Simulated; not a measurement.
`F[Si@@H](Cl)[Si@@H](F)Cl` + H–F → `F[SiH](F)Cl` + `F[SiH2]Cl` at 400 K and 1 bar (cleavage of the Si–Si bond).

Program: an electronic-structure code. Geometries: PBE0-D4/def2-TZVP. ΔE: electronic, gas phase. CCSD(T)/CBS is the MP2 limit (def2-TZVPP, def2-QZVPP) plus CCSD(T) − MP2 in def2-TZVPP, frozen cores. This one scheme is used for every species. One conformer a species, not always the lowest.

| species | CCSD(T)/CBS energy (Eh) | H − E (kJ/mol) | S (J/(mol·K)) |
| --- | --- | --- | --- |
| `F[Si@@H](Cl)[Si@@H](F)Cl` | -1698.73389 | 110.1 | 429.7 |
| H–F | -100.39570 | 36.5 | 182.2 |
| `F[SiH](F)Cl` | -949.23245 | 65.7 | 320.7 |
| `F[SiH2]Cl` | -849.96195 | 76.1 | 299.2 |

H − E and S are ideal-gas, rigid-rotor, harmonic terms from PBE0-D4/def2-TZVP, for one conformer and one mirror image of each species. 1 Eh = 2625.50 kJ/mol, R = 8.31446 J/(mol·K).

By hand: ΔE, ΔH, ΔS and ΔG.

ΔE = (-949.23245) + (-849.96195) − (-1698.73389) − (-100.39570) = -0.06481 Eh = -170.2 kJ/mol. Δ(H − E) = 65.7 + 76.1 − 110.1 − 36.5 = -4.8, so ΔH = -175.0 kJ/mol. ΔS = 320.7 + 299.2 − 429.7 − 182.2 = 8.0 J/(mol·K). ΔG = -175.0 − 400 × (8.0)/1000 = -178.2 kJ/mol.

By hand: the equilibrium constant, and the temperature at which ΔG would vanish if ΔH and ΔS stayed fixed.

log₁₀ K = −ΔG/(RT ln 10) = 23.3. ΔH and −TΔS have one sign here, so there is no such temperature.

The number of gas molecules stays the same, so ΔS is small and ΔH decides. A doubt of 5 kJ/mol in ΔE shifts log₁₀ K by 0.7 here. Other conformers and mirror images would add mixing entropy, several J/(mol·K) or more a flexible species. Modes under 60 cm⁻¹, often nearly free rotors, make the harmonic entropy too high. These are equilibria of isolated gas molecules and say nothing of rates. Largest T1 diagnostic: 0.011 (customary marks: 0.02 for closed shells, 0.045 for open ones).

ΔS is within the doubt of such terms, so its sign, and with it that verdict, could turn.

Wall-clock times of runs on species here (2 to 8 atoms): PBE0-D4/def2-TZVPP single point (4 runs), 0.15 to 5 s each; CCSD(T)/def2-TZVPP single point (4 runs), 0.25 s to 4.5 min each; PBE0-D4/def2-TZVP relaxation (4 runs), 0.76 to 57 s each; PBE0-D4/def2-TZVP vibrational analysis (4 runs), 1.2 s to 2.7 min each. They ran on 2 to 4 threads of AMD EPYC 7R13 or Arm Neoverse V1 (where recorded). Some hosts were shared, and the program was a development build.
